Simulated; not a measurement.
Isoelectronic series with 52 electrons, each ion in its NIST ground configuration. Method: scalar-relativistic Kohn-Sham, PBE, spin-polarised, spherical densities, finite nucleus; open shells are filled with parallel spins first (spin-orbit coupling, left out, can overturn this in heavy ions); Fermi nuclear charge, rms radius of each element as measured or else 0.836 A^(1/3) + 0.57 fm; computed with a radial shooting solver on a logarithmic mesh with Libxc functionals. Total energies (hartree) and mean radii <r> (bohr):

ion,configuration,E (hartree),4d down,4d up,4p down,4p up
Te,[Kr] 4d10 5s2 5p4,-6794.29625,0.9700,0.9737,0.8209,0.8212
Cs3+,[Kr] 4d10 5s2 5p4,-7784.4034,0.8324,0.8349,0.7386,0.7389
Ce6+,[Kr] 4d10 5s2 5p4,-8851.9641,0.7325,0.7342,0.6703,0.6707
Pm9+,[Kr] 4d10 4f3 5s2 5p1,-9998.7699,0.6732,0.6738,0.6221,0.6223
Gd12+,[Kr] 4d10 4f4 5s2,-11228.5500,0.6155,0.6146,0.5763,0.5760
Ho15+,[Kr] 4d10 4f4 5s2,-12541.1928,0.5627,0.5616,0.5341,0.5335
Yb18+,[Kr] 4d10 4f6,-13940.5195,0.5253,0.5239,0.5015,0.5008
Os24+,[Kr] 4d10 4f6,-17001.9440,0.4533,0.4520,0.4396,0.4388
Au27+,[Kr] 4d10 4f6,-18669.3161,0.4242,0.4230,0.4137,0.4129
Pb30+,[Kr] 4d10 4f6,-20431.5377,0.3986,0.3975,0.3904,0.3897
At33+,[Kr] 4d10 4f6,-22291.9912,0.3759,0.3750,0.3695,0.3688
Ra36+,[Kr] 4d10 4f6,-24253.9135,0.3557,0.3548,0.3505,0.3499
Pa39+,[Kr] 4d10 4f6,-26322.4291,0.3375,0.3366,0.3332,0.3326
Pu42+,[Kr] 4d10 4f6,-28500.6860,0.3210,0.3202,0.3174,0.3169
Bk45+,[Kr] 4d10 4f6,-30796.4157,0.3060,0.3053,0.3029,0.3024
Fm48+,[Kr] 4d10 4f6,-33213.3761,0.2923,0.2917,0.2895,0.2891

Estimate the row of Ta21+ ([Kr] 4d10 4f6).

Answer. E (hartree) -15426.5713; 4d down 0.4866; 4d up 0.4853; 4p down 0.4687; 4p up 0.4679.

Timing: 17 timed runs behind this needed 0.19 to 3.1 s of wall time each (median 0.2 s), on one thread of Arm Neoverse V2. The hosts were shared, so the times are rough.
